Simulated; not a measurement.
Neutral flerovium, 114 electrons, occupied as [Rn] 5f14 6d10 7s2 7p2 (a chosen configuration; the ground configuration is not known).

All-electron calculation, scalar-relativistic Kohn-Sham, exchange-only r2SCAN, spin-polarised, spherical densities, finite nucleus; open shells are filled with parallel spins first (spin-orbit coupling, left out, can overturn this in heavy ions); meta-GGA in the generalised Kohn-Sham scheme; Fermi nuclear charge, rms radius 6.1 fm (estimated from 0.836 A^(1/3) + 0.57 fm). Program: a radial shooting solver on a logarithmic mesh with Libxc functionals.

Energy parts (eV):
part                   energy
total             -1339610.04
kinetic            1802585.26
electron-nucleus  -3596721.26
Hartree             473517.91
exchange            -18991.94

Orbitals (lengths in bohr, moments of r in powers of bohr):
orbital  occ.  eigenvalue (eV)      <r^4>
1s up       1        -202027.6  5.537e-08
1s down     1        -202027.6  5.537e-08
2s down     1        -41551.48  6.644e-06
2s up       1        -41551.48  6.644e-06
2p up       3        -30792.67  8.425e-06
2p down     3        -30792.67  8.425e-06
3s up       1        -11208.54  0.0002377
3s down     1        -11208.54  0.0002377
3p up       3        -8340.419  0.0003653
3p down     3        -8340.415  0.0003653
3d up       5        -6660.757  0.0002979
3d down     5        -6660.756  0.0002979
4s up       1        -3242.243   0.004419
4s down     1        -3242.238   0.004419
4p up       3        -2313.547   0.007363
4p down     3        -2313.541   0.007363
4d up       5        -1672.226   0.009008
4d down     5        -1672.220   0.009007
4f up       7        -1086.730   0.008115
4f down     7        -1086.725   0.008115
5s up       1        -858.1421    0.06397
5s down     1        -858.1234    0.06397
5p up       3        -550.2893     0.1181
5p down     3        -550.2767     0.1181
5d up       5        -314.4257     0.1997
5d down     5        -314.4092     0.1997
6s up       1        -163.5414      1.077
6s down     1        -163.4896      1.079
5f up       7         -98.7583     0.4524
5f down     7         -98.7336     0.4524
6p down     3         -78.4112      2.750
6p up       3         -78.3933      2.758
6d up       5         -16.7964      13.53
6d down     5         -16.5830      11.87
7s up       1         -15.5191      48.89
7s down     1         -14.3548      39.28
7p up       2          -3.2863      404.9

The highest occupied level is 7p up at -3.286 eV. The spin density at the nucleus is -287.1 e/bohr^3 (1s -3.9, 2s 2.4, 3s 1.2, 4s 0.1, 5s 1.5, 6s 8.5, 7s -296.9).

Time and hardware: the calculation behind this took 0.3 s of wall time on one thread (processor not recorded).
